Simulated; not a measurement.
Program: an electronic-structure code.

The input (input.yaml):

```yaml
crystal:
  periodic: [false, false, false]
  atoms:
    - { symbol: Si, position_ang: [-0.292009, 0.08043, -0.367362] }
    - { symbol: O, position_ang: [-0.868219, -0.464718, 1.048755] }
    - { symbol: Si, position_ang: [-1.237355, -0.559018, 2.634725] }
    - { symbol: H, position_ang: [-2.474083, -1.340331, 2.801014] }
    - { symbol: H, position_ang: [-0.144449, -1.221925, 3.368103] }
    - { symbol: H, position_ang: [-1.437726, 0.791002, 3.19369] }
    - { symbol: O, position_ang: [1.239317, -0.40699, -0.592787] }
    - { symbol: Si, position_ang: [2.510168, -1.430718, -0.626094] }
    - { symbol: H, position_ang: [2.114099, -2.722649, -1.21677] }
    - { symbol: H, position_ang: [3.583792, -0.837347, -1.43919] }
    - { symbol: H, position_ang: [3.009894, -1.664464, 0.740608] }
    - { symbol: H, position_ang: [-0.310876, 1.548852, -0.371091] }
    - { symbol: H, position_ang: [-1.135453, -0.455124, -1.4436] }
magnetization:
  spin_polarized: true
  initial_magnetization: 1
basis:
  gaussian: { orbitals: "6-31G*" }
hamiltonian:
  xc: hf
md:
  timestep: 0.25
  n_steps: 25
  ensemble: nvt_langevin
  temperature: 3000.0
  initial_velocities: maxwell_boltzmann
  seed: 573224
  friction: 0.02
```

Run as:

```bash
$ dft run input.yaml --threads 1 --pin off --max-ram 2048MiB --backend cpu --events-out ev --progress --plain --runs-dir out
```

**Question.** What does the program answer?

**Answer.** The input was rejected before any iteration.

```
Error: a molecule whose nuclei and cores have a total charge of 66 cannot have a net charge of 0 together with 1 unpaired electrons
```

The run behind this (13 atoms in its input) lasted 0.03 s of wall time on one thread of Arm Neoverse V1. The host was shared, and the program was a development build.
